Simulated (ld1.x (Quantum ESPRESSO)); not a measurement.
## Configuration tests for polonium (Po) (TM)

ld1.x (Quantum ESPRESSO) 7.5 input, shortened:

```
&input
   title='Po', zed=84., rel=1, dft='PZ', iswitch=3,
   config='[Xe] 4f14 5d10 5f-2 6s2 6p1'
 /
 &inputp
   pseudotype=2, tm=.true., lloc=1,
   nlcc=.false.
 /
4
6S  1  0   2.00   0.00  1.70  1.70  0.0
5D  3  2  10.00   0.00  1.55  1.55  0.0
5F  4  3  -2.00   0.45  1.85  1.85  0.0
6P  2  1   1.00   0.00  2.10  2.10  0.0
 &test
   configts(1)='5d10 6s2 6p1'
 /
```

Energies are relative to the spin-unpolarised reference configuration 5d10 6s2 6p1; without spin polarisation the order of configurations can differ from experiment. Spin-polarised rows fill each open shell by Hund’s rule, majority spin first. The frozen-core shift is the all-electron ΔE with the core orbitals held at their reference shape minus the fully relaxed ΔE.

```
        valence configuration  charge  ΔE all-electron (eV)  error AE − PS (meV)  frozen-core shift (meV)
                 5d10 6s2 6p4       0               -52.592                  +63                      -18
                 5d10 6s2 6p3      +1               -43.159                  +41                      -16
                 5d10 6s2 6p2      +2               -25.874                  +19                      -10
                  5d9 6s2 6p4      +1               -12.741                 -368                      +37
                 5d10 6s1 6p5       0               -41.030                  +39                      -20
                 5d10 6s1 6p4      +1               -30.916                  +22                      -17
                  5d9 6s2 6p5       0               -23.309                 -391                      +28
5d10 6s2 6p1 (spin-polarised)      +3                -0.187                 +5.5                     +0.1
5d10 6s2 6p4 (spin-polarised)       0               -53.034                  +74                      -18
```

A variational frozen-core shift is positive and of second order in the change. This column holds negative values, so the frozen-core run of ld1.x carries numerical noise or an error of first order here, and the column gives no more than the rough size of the effect.

Time and hardware: the calculation behind this needed 3.3 s of wall time on one thread (processor not recorded).
